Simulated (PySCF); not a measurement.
C4H6F4Si.
InChI=1S/C4H6F4Si/c1-2-3(9-8)4(5,6)7/h2H,9H2,1H3/b3-2-

Computed with TDDFT wB97X-D/def2-SVPD, vertical, gas phase, core orbitals frozen in the response in PySCF. The structure is a single GFN2-xTB conformer in the gas phase; no vibrational or solvent corrections. Torsions of this conformer, `[CH3:1]/[CH:2]=[C:3](\[SiH2:4][F:5])[C:6]([F:7])([F:8])[F:9]`: C2–C3–Si4–F5 -43°, C2–C3–C6–F7 -5°.

```json
{"state": "S1", "E (eV)": "6.80", "E (kJ/mol)": "656", "λ (nm)": "182.3", "f": "0.212", "main configurations (H = HOMO, L = LUMO)": "H→L (62%), H-1→L (34%)"}
{"state": "S2", "E (eV)": "6.88", "E (kJ/mol)": "664", "λ (nm)": "180.2", "f": "0.131", "main configurations (H = HOMO, L = LUMO)": "H-1→L (62%), H→L (34%)"}
{"state": "S3", "E (eV)": "7.86", "E (kJ/mol)": "758", "λ (nm)": "157.8", "f": "0.102", "main configurations (H = HOMO, L = LUMO)": "H→L+1 (82%)"}
{"state": "S4", "E (eV)": "8.11", "E (kJ/mol)": "783", "λ (nm)": "152.8", "f": "0.017", "main configurations (H = HOMO, L = LUMO)": "H-2→L (76%)"}
{"state": "S5", "E (eV)": "8.46", "E (kJ/mol)": "816", "λ (nm)": "146.6", "f": "0.0029", "main configurations (H = HOMO, L = LUMO)": "H-3→L (76%)"}
{"state": "S6", "E (eV)": "8.53", "E (kJ/mol)": "823", "λ (nm)": "145.3", "f": "0.0039", "main configurations (H = HOMO, L = LUMO)": "H→L+2 (74%)"}
{"state": "S7", "E (eV)": "8.62", "E (kJ/mol)": "832", "λ (nm)": "143.8", "f": "0.016", "main configurations (H = HOMO, L = LUMO)": "H-1→L+1 (60%), H-4→L (16%), H-1→L+2 (10%)"}
{"state": "S8", "E (eV)": "8.89", "E (kJ/mol)": "857", "λ (nm)": "139.5", "f": "0.0072", "main configurations (H = HOMO, L = LUMO)": "H→L+4 (51%), H→L+3 (22%), H-4→L (12%)"}
```

Triplets (Tamm–Dancoff): T1 4.30 eV, H→L (89%); T2 6.38 eV, H-1→L (94%); T3 7.47 eV, H→L+1 (50%), H-2→L (25%).

The lowest singlet lies at 6.80 eV (182 nm, vacuum ultraviolet) and is strong; its leading configuration is HOMO→LUMO (62%). The lowest level is also the most intense of those listed (f = 0.212). Löwdin shares by element: HOMO carbon 74% or more, silicon 5% (atoms not listed hold the other 21%); LUMO carbon 61% or more, silicon 13% (atoms not listed hold the other 26%). Of the 8 states listed, 5 reach f = 0.01 and none stays under 0.0005. Orbital energies (eV): HOMO-3 -12.99, HOMO-2 -12.08, HOMO-1 -11.46, HOMO -10.32, LUMO 0.52, LUMO+1 1.88, LUMO+2 2.39. Weighted by f, the mean energy of these states is 7.20 eV. Only the lowest 8 singlets were computed, as vertical energies without vibronic structure.

Run time: the TDDFT wB97X-D/def2-SVPD run behind this (15 atoms in its input) needed 1.9 min (wall time) on one thread (processor not recorded).
